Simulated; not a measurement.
Isolated molecules relaxed with PBE0-D4/def2-TZVP; ΔE leaves out vibrations. CCSD(T)/CBS adds triple-zeta CCSD(T) − MP2 to the extrapolated MP2 energy (def2 sets, frozen cores). This one scheme is used for every species. For Se outer-core shells are correlated without core-valence functions, which leaves a few kJ/mol of doubt a bond. Scalar relativity is left out up to krypton. Each species was taken in one conformer, which may not be the lowest.

Reaction (ligand exchange at the Si–Se bond): `C[Si](C)(F)[SeH]` + H–F → `C[Si](C)(F)F` + H₂Se

`C[Si](C)(F)[SeH]`:

Cartesian coordinates in Å:
```
C -0.977 -0.087 1.312
Si 0.269 0.536 0.089
C -0.051 -0.073 -1.632
F 0.213 2.139 0.080
Se 2.413 0.098 0.759
H -0.927 -1.176 1.392
H -1.989 0.186 1.002
H -0.788 0.335 2.301
H -1.060 0.200 -1.955
H 0.668 0.355 -2.332
H 0.037 -1.162 -1.678
H 2.193 -1.351 0.661
```

H–F:

```xyz
2

F    -0.137   -0.276   -0.341
H     0.137    0.276    0.341
```

`C[Si](C)(F)F`:

Cartesian coordinates in Å:
```
C 0.088 -1.001 1.241
Si -0.045 -0.411 -0.501
C -0.043 1.420 -0.731
F 1.159 -1.033 -1.345
F -1.379 -1.005 -1.143
H -0.748 -0.634 1.841
H 1.016 -0.653 1.701
H 0.079 -2.093 1.277
H -0.883 1.878 -0.205
H -0.124 1.673 -1.790
H 0.881 1.859 -0.346
```

H₂Se:

Cartesian coordinates in Å:
```
Se 0.267 -0.128 0.617
H 0.197 1.056 -0.245
H -0.463 -0.929 -0.372
```

```tsv
level	ΔE (kJ/mol)
HF/def2-SVP	-114.7
HF/def2-TZVPP	-121.8
CCSD(T)/def2-TZVPP	-97.5
CCSD/CBS(def2)	-95.9
```

Problem. What does CCSD(T)/CBS give? (Estimate.)

Solution. Computed: -91.6 kJ/mol. The listed levels differ from it by -23.1, -30.2, -5.9, -4.3 kJ/mol.

Largest T1 diagnostic among the species: 0.011.

Leaving LDA and LC-ωPBE aside and taking each functional with its dispersion term where it has one, the values, not all of them listed here, spread over 28.7 kJ/mol, from B97M-V to revPBE-D4. At CCSD(T), def2-SVP lies −10.7 kJ/mol from the extrapolated value and def2-TZVPP −5.9 kJ/mol.

CCSD(T)/CBS has its own doubt, a few kJ/mol and more with outer-core shells, so smaller differences from it don't rank the levels.

Wall-clock times of runs on species here (2 to 12 atoms): revPBE-D4/def2-TZVPP single point (4 runs), 0.15 to 2.1 s each on 2 to 4 threads, plus one NVIDIA H100 GPU for one of the runs; PBE0-D4/def2-TZVP vibrational analysis (4 runs), 1.2 s to 2.4 min each on 2 to 4 threads, plus one NVIDIA H100 GPU for one of the runs. They ran on AMD EPYC 7R13 or Arm Neoverse V2 (where recorded). Some hosts and some GPUs were shared with other jobs. The program was a development build.
